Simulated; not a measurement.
# Cost against result

Saddle point of CH7BFN, closed shell (CH₅N ([CH3][NH2]) + BH₂F ([BH2][F]) → CH₆BN ([BH2][NH][CH3]) + HF; bonds formed: F2–H5; dative contacts that become bonds: B1–N6; bonds broken: B1–F2, H5–N6), PBE0-D4/def2-TZVP structure:

```
11
angstrom
B -0.3340 -0.0332 -1.2288
F -1.7709 -1.0026 -0.6238
H 0.4256 -0.8853 -1.5786
H -0.8436 0.7129 -2.0083
H -1.3059 -0.4011 0.1371
N -0.2007 0.4508 0.1820
C 0.9059 0.0280 1.0300
H -0.4601 1.4148 0.3361
H 1.0787 -1.0379 0.8817
H 1.8317 0.5579 0.7889
H 0.6732 0.1956 2.0836
```

Barriers are electronic and count from the start structure reached by relaxing down the imaginary mode.

Basis: as named in each row; cores frozen in the correlated methods. B3LYP uses VWN-RPA correlation. Extrapolation: Hartree–Fock as exp(−7.88 √X), correlation as X^−2.97.

Times are rough, for one single point on 4 threads of a shared host (Arm Neoverse V1).

The estimate by CCSD(T) at an estimated basis limit (MP2 extrapolated from triple and quadruple zeta, plus CCSD(T) − MP2 in triple zeta) is 151.7 kJ/mol.

```tsv
method	basis	time (s)	barrier (kJ/mol)	method less estimate
HF	STO-3G	under 1	185.7	34.1
PBE-D4	STO-3G	under 1	70.1	-81.6
SPW92	def2-SVP	under 1	118.9	-32.8
B3LYP-D4	6-31G	under 1	139.7	-12.0
PBE0-D4	def2-SVP	under 1	140.3	-11.4
PBE-D4	def2-SVP	under 1	125.4	-26.3
SPW92	def2-TZVPP	under 1	123.0	-28.7
PBE-D4	def2-TZVPP	1	129.3	-22.4
BLYP-D4	def2-TZVPP	2	133.5	-18.1
B3LYP-D4	def2-TZVPP	2	145.0	-6.7
BHLYP-D4	def2-TZVPP	2	161.5	9.8
PBE0-D4	def2-TZVPP	2	144.1	-7.6
CAM-B3LYP-D4	def2-TZVPP	2	147.6	-4.0
CCSD(T)	def2-SVP	3	155.0	3.3
r2SCAN-D4	def2-TZVPP	3	142.1	-9.5
wB97M-V	def2-SVP	3	141.3	-10.4
r2SCAN0-D4	def2-TZVPP	3	151.5	-0.2
B2PLYP	def2-TZVPP	3	147.4	-4.3
PBE-QIDH	def2-TZVPP	3	152.1	0.4
RPA on PBE	def2-TZVPP	4	149.3	-2.3
wB97X-V	def2-TZVPP	5	148.4	-3.2
wB97M-V	def2-TZVPP	6	146.2	-5.5
B97M-V	def2-TZVPP	6	158.2	6.5
MP2	def2-QZVPP	15	147.5	-4.2
CCSD(T)	def2-TZVPP	68	152.4	0.7
```

All methods are single points on the PBE0-D4 structures.

No T1 diagnostic of these runs exceeds 0.012.

The step is the kind of exchange with an N–H group that builds nitride films in atomic layer and chemical vapour deposition.

Labels in which every atom is bracketed show which atoms are joined, not bond orders.
